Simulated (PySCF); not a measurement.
A side-by-side comparison of computed properties.

First species: C7H13N3.
InChI=1S/C7H13N3/c1-6-9-8-5-10(6)7(2,3)4/h5H,1-4H3

Second species: 4-methylvaleryl chloride, C6H11ClO.
Atom-mapped SMILES: `[CH3:1][CH:2]([CH3:3])[CH2:4][CH2:5][C:6](=[O:7])[Cl:8]` (hydrogens: H9, H10, H11 on C1; H12 on C2; H13, H14, H15 on C3; H16, H17 on C4; H18, H19 on C5)

Geometry (GFN2-xTB, Å), atoms numbered from 1 in this order:
```xyz
19
C6H11ClO angstrom
C     -1.1908   -1.3800    0.4994
C     -0.9011   -0.1561   -0.3664
C     -2.1087    0.7796   -0.3656
C      0.3323    0.6093    0.1240
C      1.6246   -0.2012    0.0267
C      2.8134    0.6278    0.3698
O      2.8621    1.7459    0.7509
Cl     4.3277   -0.2875    0.1462
H     -1.2977   -1.0887    1.5420
H     -0.3978   -2.1193    0.4236
H     -2.1173   -1.8526    0.1817
H     -0.7202   -0.4894   -1.3946
H     -2.3131    1.1280    0.6443
H     -2.9921    0.2658   -0.7371
H     -1.9258    1.6467   -0.9958
H      0.1795    0.9189    1.1593
H      0.4483    1.5159   -0.4728
H      1.7587   -0.6004   -0.9815
H      1.6083   -1.0535    0.7096
```

Levels: PBE0/pcSseg-1 for dipole moment, HOMO energy, LUMO energy and HOMO–LUMO gap; GFN2-xTB for rotational constant A and rotational constant C. Geometries: GFN2-xTB. Each species is one conformer at its optimised geometry, gas phase, non-relativistic unless stated; the electronic structure was computed with PySCF and density fitting.

The conformers computed, where there is a choice (atom-mapped SMILES and torsion angles):
- `[CH3:1][c:2]1[n:3][n:4][cH:5][n:6]1[C:7]([CH3:8])([CH3:9])[CH3:10]`: C5–N6–C7–C8 105°
- `[CH3:1][CH:2]([CH3:3])[CH2:4][CH2:5][C:6](=[O:7])[Cl:8]`: C1–C2–C4–C5 64°, C2–C4–C5–C6 174°, C4–C5–C6–O7 4°

Values for the first species:

```
Dipole moment         : 6.55 D
HOMO energy           : -6.89 eV
LUMO energy           : 0.61 eV
HOMO–LUMO gap         : 7.50 eV
Rotational constant A : 2.063 GHz
Rotational constant C : 0.927 GHz
```

(1) Estimate the same properties for the second species, and the change in each.

Answers

(1) 
```tsv
property	first	second	second less first
dipole moment	6.55 D	3.20 D	-3.35 D
HOMO energy	-6.89 eV	-8.53 eV	-1.64 eV
LUMO energy	0.61 eV	-0.93 eV	-1.54 eV
HOMO–LUMO gap	7.50 eV	7.60 eV	+0.10 eV
rotational constant A	2.063 GHz	3.976 GHz	+1.913 GHz
rotational constant C	0.927 GHz	0.596 GHz	-0.331 GHz
```

On the first: The dipole matches unit charges of opposite sign 1.36 Å apart (1 e·Å = 4.8032 D). A dipole of 6.55 D is allowed in C1, and pure rotational transitions are dipole-allowed.

On the second: A dipole of 3.20 D is allowed in C1, and pure rotational transitions are dipole-allowed. In atomic units the dipole is 1.26 e·bohr (1 au = 2.5417 D).

Run times: of two timed runs behind this (PBE0/pcSseg-1 NMR shielding; inputs of 19 to 23 atoms), the shorter took 52 s of wall time and the longer 66 s, on one thread (processor not recorded).
